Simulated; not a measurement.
`F[CH2][GaH][SH]` → `[CH2]` (triplet) + `[F][GaH][SH]`  (formal loss of a carbene)

Isolated molecules relaxed with PBE0-D4/def2-TZVP; ΔE leaves out vibrations. CBS: MP2 limit from def2 TZ/QZ plus the TZ coupled-cluster correction, frozen cores. This one scheme is used for every species. Triplets are unrestricted, without spin–orbit coupling. For Ga outer-core shells are correlated without core-valence functions, which leaves a few kJ/mol of doubt a bond. Scalar relativity is left out up to krypton. One conformer a species, not always the lowest.

| species | CCSD/def2-TZVPP energy (Eh) |
| --- | --- |
| `F[CH2][GaH][SH]` | -2461.36085 |
| `[CH2]` (triplet) | -39.07515 |
| `[F][GaH][SH]` | -2422.19333 |

Work out ΔE.

ΔE = (-39.07515) + (-2422.19333) − (-2461.36085) = 0.09237 Eh = +2.51 eV. CCSD(T)/CBS gives +2.78 eV.

Largest T1 diagnostic among the species: 0.014.

The D4 term adds +0.10 eV with B3LYP and +0.06 eV with PBE0; it sums over pairs of atoms, weighted by their polarisabilities, and B3LYP, whose exchange is more repulsive, gets the larger term. From PBE to PBE0 (25 % exact exchange), in def2-TZVPP and without D4, ΔE moves by −0.13 eV. In def2-TZVPP, CCSD(T) changes the Hartree–Fock value by +1.47 eV (the triples alone add +0.12 eV) and MP2 changes it by +1.51 eV.

B3LYP here is the variant with VWN-RPA as its local correlation; programs differ in this.

Wall-clock times of runs on species here (3 to 8 atoms): PBE0-D4/def2-TZVPP single point (3 runs), 0.5 to 3.1 s each on 2 to 4 threads; PBE0-D4/def2-TZVP vibrational analysis (2 runs), 1.9 to 77 s each on 2 threads. They ran on AMD EPYC 7R13 or AMD EPYC 9B45 (where recorded). Some hosts were shared, so the times are rough. The program was a development build.
